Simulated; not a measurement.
Bk4+, configuration [Rn] 5f7.

Calculated with a radial shooting solver on a logarithmic mesh with Libxc functionals: non-relativistic Kohn-Sham, PBE, spin-polarised, spherical densities, point nucleus; open shells are filled with parallel spins first (spin-orbit coupling, left out, can overturn this in heavy ions); relativity is left out, which matters for an element this heavy.

Energy parts (hartree):
part                       energy
total                 -29101.4040
kinetic                29095.9564
electron-nucleus      -68892.5305
Hartree                11168.7975
exchange-correlation    -473.6275

Orbitals (lengths in bohr, moments of r in powers of bohr; <r^-3> diverges for s and p1/2; r(max) is where P^2 peaks):
[
 {"orbital": "1s up", "occ.": "1", "eigenvalue (hartree)": "-4122.482", "<1/r>": "96.44", "<r^2>": "0.0003244", "<r^-3>": "-", "r(max)": "0.01035"},
 {"orbital": "1s down", "occ.": "1", "eigenvalue (hartree)": "-4122.482", "<1/r>": "96.44", "<r^2>": "0.0003244", "<r^-3>": "-", "r(max)": "0.01035"},
 {"orbital": "2s up", "occ.": "1", "eigenvalue (hartree)": "-724.0856", "<1/r>": "22.92", "<r^2>": "0.004961", "<r^-3>": "-", "r(max)": "0.05591"},
 {"orbital": "2s down", "occ.": "1", "eigenvalue (hartree)": "-724.0819", "<1/r>": "22.92", "<r^2>": "0.004961", "<r^-3>": "-", "r(max)": "0.05591"},
 {"orbital": "2p up", "occ.": "3", "eigenvalue (hartree)": "-701.8898", "<1/r>": "22.97", "<r^2>": "0.003637", "<r^-3>": "33200", "r(max)": "0.04324"},
 {"orbital": "2p down", "occ.": "3", "eigenvalue (hartree)": "-701.8878", "<1/r>": "22.97", "<r^2>": "0.003637", "<r^-3>": "33200", "r(max)": "0.04324"},
 {"orbital": "3s up", "occ.": "1", "eigenvalue (hartree)": "-186.8732", "<1/r>": "9.069", "<r^2>": "0.02965", "<r^-3>": "-", "r(max)": "0.1506"},
 {"orbital": "3s down", "occ.": "1", "eigenvalue (hartree)": "-186.8234", "<1/r>": "9.069", "<r^2>": "0.02965", "<r^-3>": "-", "r(max)": "0.1506"},
 {"orbital": "3p up", "occ.": "3", "eigenvalue (hartree)": "-175.8881", "<1/r>": "9.037", "<r^2>": "0.02697", "<r^-3>": "7602", "r(max)": "0.1409"},
 {"orbital": "3p down", "occ.": "3", "eigenvalue (hartree)": "-175.8424", "<1/r>": "9.037", "<r^2>": "0.02697", "<r^-3>": "7604", "r(max)": "0.1409"},
 {"orbital": "3d up", "occ.": "5", "eigenvalue (hartree)": "-155.3618", "<1/r>": "8.994", "<r^2>": "0.02030", "<r^-3>": "1392", "r(max)": "0.1096"},
 {"orbital": "3d down", "occ.": "5", "eigenvalue (hartree)": "-155.3282", "<1/r>": "8.995", "<r^2>": "0.02030", "<r^-3>": "1392", "r(max)": "0.1096"},
 {"orbital": "4s up", "occ.": "1", "eigenvalue (hartree)": "-49.62138", "<1/r>": "4.152", "<r^2>": "0.1307", "<r^-3>": "-", "r(max)": "0.3262"},
 {"orbital": "4s down", "occ.": "1", "eigenvalue (hartree)": "-49.60319", "<1/r>": "4.152", "<r^2>": "0.1307", "<r^-3>": "-", "r(max)": "0.3262"},
 {"orbital": "4p up", "occ.": "3", "eigenvalue (hartree)": "-44.45418", "<1/r>": "4.079", "<r^2>": "0.1305", "<r^-3>": "2015", "r(max)": "0.3223"},
 {"orbital": "4p down", "occ.": "3", "eigenvalue (hartree)": "-44.43464", "<1/r>": "4.079", "<r^2>": "0.1304", "<r^-3>": "2015", "r(max)": "0.3224"},
 {"orbital": "4d up", "occ.": "5", "eigenvalue (hartree)": "-34.79479", "<1/r>": "3.936", "<r^2>": "0.1277", "<r^-3>": "341.4", "r(max)": "0.3090"},
 {"orbital": "4d down", "occ.": "5", "eigenvalue (hartree)": "-34.77101", "<1/r>": "3.936", "<r^2>": "0.1276", "<r^-3>": "341.3", "r(max)": "0.3091"},
 {"orbital": "4f up", "occ.": "7", "eigenvalue (hartree)": "-21.33865", "<1/r>": "3.720", "<r^2>": "0.1163", "<r^-3>": "90.61", "r(max)": "0.2593"},
 {"orbital": "4f down", "occ.": "7", "eigenvalue (hartree)": "-21.30051", "<1/r>": "3.720", "<r^2>": "0.1162", "<r^-3>": "90.60", "r(max)": "0.2594"},
 {"orbital": "5s up", "occ.": "1", "eigenvalue (hartree)": "-12.17003", "<1/r>": "1.961", "<r^2>": "0.5361", "<r^-3>": "-", "r(max)": "0.6613"},
 {"orbital": "5s down", "occ.": "1", "eigenvalue (hartree)": "-12.00721", "<1/r>": "1.968", "<r^2>": "0.5334", "<r^-3>": "-", "r(max)": "0.6600"},
 {"orbital": "5p up", "occ.": "3", "eigenvalue (hartree)": "-10.09769", "<1/r>": "1.874", "<r^2>": "0.5787", "<r^-3>": "503.6", "r(max)": "0.6785"},
 {"orbital": "5p down", "occ.": "3", "eigenvalue (hartree)": "-9.92856", "<1/r>": "1.881", "<r^2>": "0.5758", "<r^-3>": "508.4", "r(max)": "0.6769"},
 {"orbital": "5d up", "occ.": "5", "eigenvalue (hartree)": "-6.43196", "<1/r>": "1.680", "<r^2>": "0.6998", "<r^-3>": "72.59", "r(max)": "0.7201"},
 {"orbital": "5d down", "occ.": "5", "eigenvalue (hartree)": "-6.25197", "<1/r>": "1.686", "<r^2>": "0.6976", "<r^-3>": "73.30", "r(max)": "0.7177"},
 {"orbital": "5f up", "occ.": "7", "eigenvalue (hartree)": "-2.12927", "<1/r>": "1.259", "<r^2>": "1.253", "<r^-3>": "11.48", "r(max)": "0.8434"},
 {"orbital": "5f down", "occ.": "0", "eigenvalue (hartree)": "-1.95480", "<1/r>": "1.245", "<r^2>": "1.308", "<r^-3>": "11.29", "r(max)": "0.8413"},
 {"orbital": "6s up", "occ.": "1", "eigenvalue (hartree)": "-2.90188", "<1/r>": "0.8632", "<r^2>": "2.495", "<r^-3>": "-", "r(max)": "1.388"},
 {"orbital": "6s down", "occ.": "1", "eigenvalue (hartree)": "-2.79713", "<1/r>": "0.8450", "<r^2>": "2.578", "<r^-3>": "-", "r(max)": "1.404"},
 {"orbital": "6p up", "occ.": "3", "eigenvalue (hartree)": "-2.28014", "<1/r>": "0.7804", "<r^2>": "3.018", "<r^-3>": "90.25", "r(max)": "1.500"},
 {"orbital": "6p down", "occ.": "3", "eigenvalue (hartree)": "-2.19665", "<1/r>": "0.7609", "<r^2>": "3.137", "<r^-3>": "84.02", "r(max)": "1.523"}
]

The highest occupied level is 5f up at -57.940 eV. The electron density at the nucleus is 6.6e+05 e/bohr^3. The spin density at the nucleus is -0.240 e/bohr^3 (1s 0.006, 2s -0.541, 3s -1.280, 4s 0.097, 5s -4.899, 6s 6.378). Spin moment in Bohr magnetons: 7.

Run time: the run behind this took 0.47 s of wall time on one thread (processor not recorded).
